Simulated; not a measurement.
# Molecular dynamics of BBrH₄O

Input:

```yaml
crystal:
  periodic: [false, false, false]
  atoms:
    - { symbol: B, position_ang: [0.031835, 0.017339, 0.186079] }
    - { symbol: O, position_ang: [-0.13243, -0.073388, 1.642138] }
    - { symbol: H, position_ang: [-1.058751, -0.20249, 1.884773] }
    - { symbol: H, position_ang: [1.149745, -0.181526, -0.199256] }
    - { symbol: H, position_ang: [-0.951736, -0.155726, -0.486843] }
    - { symbol: Br, position_ang: [0.162071, 2.434591, 0.513638] }
    - { symbol: H, position_ang: [0.047565, 1.216898, 1.59927] }
basis:
  gaussian: { orbitals: def2-SVP }
hamiltonian:
  xc: pbe0
md:
  timestep: 0.5
  n_steps: 200
  ensemble: nve
  temperature: 100.0
  initial_velocities: maxwell_boltzmann
  seed: 11063
```

Run as:

```bash
$ dft run input.yaml --threads 1 --pin off --max-ram 2048MiB --backend cpu --events-out ev --progress --plain --runs-dir out
```

It starts at the highest image of a converged band, a first-order saddle point between two minima.

Output, in part (one step line in 4, the closing report, with atoms numbered from 0):

```
md step     0: t =     0.00 fs  T =   100.0 K  F+E_penalty+E_count = -72813.05388887 eV  E_kin = 0.064630 eV  conserved = -72812.98925887 eV  (24 SCF iters)
md step     4: t =     2.00 fs  T =    78.6 K  F+E_penalty+E_count = -72813.03983351 eV  E_kin = 0.050769 eV  conserved = -72812.98906462 eV  (23 SCF iters)
md step     8: t =     4.00 fs  T =    63.0 K  F+E_penalty+E_count = -72813.02983468 eV  E_kin = 0.040742 eV  conserved = -72812.98909252 eV  (24 SCF iters)
md step    12: t =     6.00 fs  T =    54.2 K  F+E_penalty+E_count = -72813.02412732 eV  E_kin = 0.035004 eV  conserved = -72812.98912301 eV  (24 SCF iters)
md step    16: t =     8.00 fs  T =    41.2 K  F+E_penalty+E_count = -72813.01570266 eV  E_kin = 0.026647 eV  conserved = -72812.98905530 eV  (24 SCF iters)
md step    20: t =    10.00 fs  T =    49.5 K  F+E_penalty+E_count = -72813.02097310 eV  E_kin = 0.031994 eV  conserved = -72812.98897917 eV  (25 SCF iters)
md step    24: t =    12.00 fs  T =    98.7 K  F+E_penalty+E_count = -72813.05290155 eV  E_kin = 0.063786 eV  conserved = -72812.98911546 eV  (30 SCF iters)
md step    28: t =    14.00 fs  T =   151.2 K  F+E_penalty+E_count = -72813.08689885 eV  E_kin = 0.097711 eV  conserved = -72812.98918805 eV  (29 SCF iters)
md step    32: t =    16.00 fs  T =   185.4 K  F+E_penalty+E_count = -72813.10922146 eV  E_kin = 0.119844 eV  conserved = -72812.98937711 eV  (29 SCF iters)
md step    36: t =    18.00 fs  T =   199.2 K  F+E_penalty+E_count = -72813.11763271 eV  E_kin = 0.128726 eV  conserved = -72812.98890669 eV  (29 SCF iters)
md step    40: t =    20.00 fs  T =   324.7 K  F+E_penalty+E_count = -72813.19948991 eV  E_kin = 0.209840 eV  conserved = -72812.98965016 eV  (30 SCF iters)
md step    44: t =    22.00 fs  T =   372.8 K  F+E_penalty+E_count = -72813.23056871 eV  E_kin = 0.240947 eV  conserved = -72812.98962160 eV  (30 SCF iters)
md step    48: t =    24.00 fs  T =   342.6 K  F+E_penalty+E_count = -72813.21010568 eV  E_kin = 0.221425 eV  conserved = -72812.98868035 eV  (30 SCF iters)
md step    52: t =    26.00 fs  T =   508.2 K  F+E_penalty+E_count = -72813.31808829 eV  E_kin = 0.328422 eV  conserved = -72812.98966596 eV  (29 SCF iters)
md step    56: t =    28.00 fs  T =   566.7 K  F+E_penalty+E_count = -72813.35609011 eV  E_kin = 0.366230 eV  conserved = -72812.98986050 eV  (28 SCF iters)
md step    60: t =    30.00 fs  T =   625.7 K  F+E_penalty+E_count = -72813.39378078 eV  E_kin = 0.404386 eV  conserved = -72812.98939489 eV  (29 SCF iters)
md step    64: t =    32.00 fs  T =   743.3 K  F+E_penalty+E_count = -72813.47035421 eV  E_kin = 0.480389 eV  conserved = -72812.98996517 eV  (29 SCF iters)
md step    68: t =    34.00 fs  T =   726.6 K  F+E_penalty+E_count = -72813.45816570 eV  E_kin = 0.469632 eV  conserved = -72812.98853408 eV  (28 SCF iters)
md step    72: t =    36.00 fs  T =   948.6 K  F+E_penalty+E_count = -72813.60378741 eV  E_kin = 0.613112 eV  conserved = -72812.99067510 eV  (29 SCF iters)
md step    76: t =    38.00 fs  T =   940.6 K  F+E_penalty+E_count = -72813.59626140 eV  E_kin = 0.607888 eV  conserved = -72812.98837343 eV  (29 SCF iters)
md step    80: t =    40.00 fs  T =  1102.9 K  F+E_penalty+E_count = -72813.70398165 eV  E_kin = 0.712781 eV  conserved = -72812.99120056 eV  (28 SCF iters)
md step    84: t =    42.00 fs  T =   973.4 K  F+E_penalty+E_count = -72813.61824192 eV  E_kin = 0.629085 eV  conserved = -72812.98915692 eV  (29 SCF iters)
md step    88: t =    44.00 fs  T =   888.2 K  F+E_penalty+E_count = -72813.56380537 eV  E_kin = 0.574018 eV  conserved = -72812.98978707 eV  (28 SCF iters)
md step    92: t =    46.00 fs  T =   690.9 K  F+E_penalty+E_count = -72813.43699195 eV  E_kin = 0.446544 eV  conserved = -72812.99044801 eV  (28 SCF iters)
md step    96: t =    48.00 fs  T =   408.2 K  F+E_penalty+E_count = -72813.25319977 eV  E_kin = 0.263816 eV  conserved = -72812.98938382 eV  (28 SCF iters)
md step   100: t =    50.00 fs  T =   261.1 K  F+E_penalty+E_count = -72813.15845668 eV  E_kin = 0.168728 eV  conserved = -72812.98972823 eV  (29 SCF iters)
md step   104: t =    52.00 fs  T =   118.3 K  F+E_penalty+E_count = -72813.06493779 eV  E_kin = 0.076489 eV  conserved = -72812.98844925 eV  (29 SCF iters)
md step   108: t =    54.00 fs  T =   310.5 K  F+E_penalty+E_count = -72813.19121478 eV  E_kin = 0.200662 eV  conserved = -72812.99055241 eV  (25 SCF iters)
md step   112: t =    56.00 fs  T =   426.0 K  F+E_penalty+E_count = -72813.26357493 eV  E_kin = 0.275296 eV  conserved = -72812.98827900 eV  (28 SCF iters)
md step   116: t =    58.00 fs  T =   783.1 K  F+E_penalty+E_count = -72813.49706964 eV  E_kin = 0.506109 eV  conserved = -72812.99096079 eV  (28 SCF iters)
md step   120: t =    60.00 fs  T =   878.3 K  F+E_penalty+E_count = -72813.55694470 eV  E_kin = 0.567669 eV  conserved = -72812.98927608 eV  (29 SCF iters)
md step   124: t =    62.00 fs  T =  1020.3 K  F+E_penalty+E_count = -72813.64945572 eV  E_kin = 0.659415 eV  conserved = -72812.99004054 eV  (29 SCF iters)
md step   128: t =    64.00 fs  T =  1006.4 K  F+E_penalty+E_count = -72813.64021145 eV  E_kin = 0.650411 eV  conserved = -72812.98980013 eV  (28 SCF iters)
md step   132: t =    66.00 fs  T =   955.8 K  F+E_penalty+E_count = -72813.60791432 eV  E_kin = 0.617746 eV  conserved = -72812.99016835 eV  (28 SCF iters)
md step   136: t =    68.00 fs  T =   856.9 K  F+E_penalty+E_count = -72813.54347259 eV  E_kin = 0.553835 eV  conserved = -72812.98963747 eV  (28 SCF iters)
md step   140: t =    70.00 fs  T =   737.8 K  F+E_penalty+E_count = -72813.46577472 eV  E_kin = 0.476832 eV  conserved = -72812.98894282 eV  (29 SCF iters)
md step   144: t =    72.00 fs  T =   748.9 K  F+E_penalty+E_count = -72813.47471325 eV  E_kin = 0.483986 eV  conserved = -72812.99072701 eV  (24 SCF iters)
md step   148: t =    74.00 fs  T =   567.8 K  F+E_penalty+E_count = -72813.35568716 eV  E_kin = 0.366961 eV  conserved = -72812.98872596 eV  (29 SCF iters)
md step   152: t =    76.00 fs  T =   539.8 K  F+E_penalty+E_count = -72813.33908767 eV  E_kin = 0.348902 eV  conserved = -72812.99018558 eV  (28 SCF iters)
md step   156: t =    78.00 fs  T =   387.3 K  F+E_penalty+E_count = -72813.23939025 eV  E_kin = 0.250311 eV  conserved = -72812.98907953 eV  (29 SCF iters)
md step   160: t =    80.00 fs  T =   354.1 K  F+E_penalty+E_count = -72813.21856953 eV  E_kin = 0.228835 eV  conserved = -72812.98973484 eV  (29 SCF iters)
md step   164: t =    82.00 fs  T =   279.4 K  F+E_penalty+E_count = -72813.17014858 eV  E_kin = 0.180606 eV  conserved = -72812.98954255 eV  (29 SCF iters)
md step   168: t =    84.00 fs  T =   231.1 K  F+E_penalty+E_count = -72813.13901922 eV  E_kin = 0.149385 eV  conserved = -72812.98963468 eV  (28 SCF iters)
md step   172: t =    86.00 fs  T =   205.1 K  F+E_penalty+E_count = -72813.12233486 eV  E_kin = 0.132534 eV  conserved = -72812.98980129 eV  (29 SCF iters)
md step   176: t =    88.00 fs  T =   140.4 K  F+E_penalty+E_count = -72813.07931926 eV  E_kin = 0.090721 eV  conserved = -72812.98859798 eV  (29 SCF iters)
md step   180: t =    90.00 fs  T =   299.5 K  F+E_penalty+E_count = -72813.18411198 eV  E_kin = 0.193549 eV  conserved = -72812.99056302 eV  (29 SCF iters)
md step   184: t =    92.00 fs  T =   276.2 K  F+E_penalty+E_count = -72813.16720411 eV  E_kin = 0.178503 eV  conserved = -72812.98870092 eV  (29 SCF iters)
md step   188: t =    94.00 fs  T =   407.0 K  F+E_penalty+E_count = -72813.25334980 eV  E_kin = 0.263025 eV  conserved = -72812.99032524 eV  (29 SCF iters)
md step   192: t =    96.00 fs  T =   414.5 K  F+E_penalty+E_count = -72813.25700766 eV  E_kin = 0.267906 eV  conserved = -72812.98910211 eV  (28 SCF iters)
md step   196: t =    98.00 fs  T =   531.2 K  F+E_penalty+E_count = -72813.33268855 eV  E_kin = 0.343327 eV  conserved = -72812.98936204 eV  (29 SCF iters)
md step   200: t =   100.00 fs  T =   682.7 K  F+E_penalty+E_count = -72813.43123279 eV  E_kin = 0.441199 eV  conserved = -72812.99003416 eV  (24 SCF iters)
Total energy: -72813.43125440 eV, -2675.8442438829 hartree
Atom 0 at     0.079753     0.224688     0.204292 Å, force     0.455206     0.464659    -0.224724 eV/Å
Atom 1 at    -0.196435    -0.250382     1.740659 Å, force    -1.340269    -0.285018    -1.665585 eV/Å
Atom 2 at    -1.007643     0.266132     1.896450 Å, force     0.088413    -0.054747     0.464277 eV/Å
Atom 3 at     1.194335    -0.191276    -0.096686 Å, force    -0.375288     0.334118     0.207912 eV/Å
Atom 4 at    -0.867425    -0.243899    -0.426076 Å, force     0.230561     0.662940     0.257993 eV/Å
Atom 5 at     0.160558     2.450591     0.481250 Å, force    -0.243489    -1.978985    -0.176273 eV/Å
Atom 6 at     0.489456     0.163476     2.232563 Å, force     1.184867     0.857032     1.136400 eV/Å
Dipole moment:    -0.173242    -0.499546     0.779328 e Å
```

The run went to its last step. The conserved energy stayed within 0.28 meV per atom of its start (net change -0.11 meV per atom), so the integration is sound. The kinetic energy rose, since the run started high on the potential surface and went downhill. A run of 0.1 ps of so small a system gives no equilibrium averages. The orbitals stay closed-shell, which can raise the energy where a bond breaks towards radicals; this wasn't checked here.

Between its relaxed ends the band would form B1–Br6, O2–H7 and break Br6–H7. These pairs go: B1–Br6 2.44 → 2.24 Å, O2–H7 1.30 → 0.94 Å, Br6–H7 1.64 → 2.90 Å. In the last frame they stand as after the step (other bonds may differ from the relaxed reactants and products). It ends as one piece, BBrH4O. Pairs count as bonded within 1.25 times the sum of covalent radii (0.12 Å more for H–H).

Last frame:

```xyz
7
Properties=species:S:1:pos:R:3
B 0.080 0.225 0.204
O -0.196 -0.250 1.741
H -1.008 0.266 1.896
H 1.194 -0.191 -0.097
H -0.867 -0.244 -0.426
Br 0.161 2.451 0.481
H 0.489 0.164 2.233
```

Time of the run: 3.8 min on 1 thread of AMD EPYC 9R45 96-Core Processor (Zen 5) (shared host), peak memory 0.17 GiB.
